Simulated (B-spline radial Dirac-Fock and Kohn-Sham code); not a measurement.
Level of theory: relaxed Dirac-Fock hole states (ΔSCF) with Breit and QED corrections and a finite nucleus; an atomic code on a B-spline grid. Free neutral atoms.

**Question.** Order these X-ray lines by photon energy, lowest first.
A. Sb Lβ7
B. Xe Lβ6
C. Pr Lβ7
D. Ag Lγ3
E. Tl Mγ
F. Cm Mα1

**Answer.** E (2572.4 eV), F (3537.7 eV), D (3752.0 eV), A (4125.7 eV), B (4564.5 eV), C (5920.3 eV).

Values without a named source are computed, but for edge energies of neutral atoms, which are taken from tables.
